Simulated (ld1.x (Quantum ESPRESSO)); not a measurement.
Building the TM potential for astatine (At) (PBE, scalar-relativistic).

| Quantity | Value |
| --- | --- |
| Element | At (Z = 85) |
| Generator | ld1.x (Quantum ESPRESSO) 7.5 |
| Type | norm-conserving Troullier–Martins (Kleinman–Bylander form) |
| Functional | PBE |
| Relativity | scalar-relativistic |
| Frozen core | [Xe] 4f14 |
| Valence charge | 17 |
| Reference configuration | 5d10 6s2 6p5 |
| Partial waves | 6p (bound): rc 1.70 bohr; 5d (bound): rc 1.05 bohr; 6s (bound): rc 1.50 bohr |
| Local potential | the s channel |
| Core correction | a·sin(br)/r model core inside 0.95 bohr |

All-electron outer shells of the reference configuration (PBE, scalar-relativistic, ld1.x):

| shell | level (eV) | outermost node (bohr) | outermost maximum (bohr) |
| --- | --- | --- | --- |
| 5s | -186.52 | 0.43 | 0.74 |
| 5p | -116.83 | 0.46 | 0.82 |
| 5d | -39.62 | 0.49 | 0.97 |
| 6s | -19.37 | 0.93 | 1.70 |
| 6p | -6.67 | 1.07 | 2.19 |

Task: Estimate the cutoffs (Ry, on a coarse ladder) from which the occupation-weighted sum of valence levels, in a spherical-Bessel basis at the reference potential, stays within 10 and 1 mRy of its value at 400 Ry.

Result: 110 Ry and 180 Ry.

Task: Does the potential have ghost states?

Result: No extra level below or beside the all-electron valence levels (p, d, s, f tested).

Task: Tests: 5d10 6s2 6p4; 5d10 6s2 6p3; 5d10 6s2 6p2; 5d9 6s2 6p5; 5d10 6s2 6p1; 5d10 6s2 6p5.3; 5d10 6s1 6p6. Which has the largest error in its energy relative to the reference configuration, and how large is it?

Result: 5d9 6s2 6p5, with -109 meV (all-electron minus pseudo) on +46.37 eV.

The calculation behind this took 1.9 s of wall time on one thread (processor not recorded).
